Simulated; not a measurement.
`C[SiH2]C(F)S` → `[CH2]` (triplet) + `FC([SiH3])S` at 400 K and 1 bar (formal loss of a carbene).

Program: an electronic-structure code. Geometries: PBE0-D4/def2-TZVP. ΔE: electronic, gas phase. CCSD(T)/CBS is the MP2 limit (def2-TZVPP, def2-QZVPP) plus CCSD(T) − MP2 in def2-TZVPP, frozen cores. This one scheme is used for every species. Triplets are unrestricted, without spin–orbit coupling. One conformer a species, not always the lowest.

| species | CCSD(T)/CBS energy (Eh) | H − E (kJ/mol) | S (J/(mol·K)) |
| --- | --- | --- | --- |
| `C[SiH2]C(F)S` | -866.96013 | 254.7 | 400.3 |
| `[CH2]` (triplet) | -39.09499 | 59.0 | 205.7 |
| `FC([SiH3])S` | -827.68200 | 171.0 | 353.7 |

H − E and S are ideal-gas, rigid-rotor, harmonic terms from PBE0-D4/def2-TZVP, for one conformer and one mirror image of each species, with the whole ground term of open shells counted as degenerate. 1 Eh = 2625.50 kJ/mol, R = 8.31446 J/(mol·K).

Q: By hand: ΔE, ΔH, ΔS and ΔG.

A: ΔE = (-39.09499) + (-827.68200) − (-866.96013) = 0.18314 Eh = 480.8 kJ/mol. Δ(H − E) = 59.0 + 171.0 − 254.7 = -24.7, so ΔH = 456.1 kJ/mol. ΔS = 205.7 + 353.7 − 400.3 = 159.1 J/(mol·K). ΔG = 456.1 − 400 × (159.1)/1000 = 392.5 kJ/mol.

Q: By hand: the equilibrium constant, and the temperature at which ΔG would vanish if ΔH and ΔS stayed fixed.

A: log₁₀ K = −ΔG/(RT ln 10) = -51.3. ΔG = 0 at ΔH/ΔS = 2867 K, far beyond where these terms or the molecules hold.

The number of gas molecules changes by +1, which sets the sign of ΔS. A doubt of 5 kJ/mol in ΔE shifts log₁₀ K by 0.7 here. Other conformers and mirror images would add mixing entropy, several J/(mol·K) or more a flexible species. Modes under 60 cm⁻¹, often nearly free rotors, make the harmonic entropy too high. A triplet takes part, so the spin changes. These are equilibria of isolated gas molecules and say nothing of rates. Largest T1 diagnostic: 0.012 (customary marks: 0.02 for closed shells, 0.045 for open ones).

Wall-clock times of runs on species here (3 to 12 atoms): PBE0-D4/def2-TZVPP single point (3 runs), 0.5 to 3.6 s each; PBE0-D4/def2-TZVP relaxation (3 runs), 2.4 to 35 s each; MP2/def2-QZVPP single point (2 runs), 17 to 23 s each; PBE0-D4/def2-TZVP vibrational analysis (3 runs), 1.9 s to 3.7 min each. They ran on 2 to 4 threads of various AMD EPYC, Arm Neoverse and Intel Xeon processors (where recorded). Some hosts were shared with other jobs. The program was a development build.
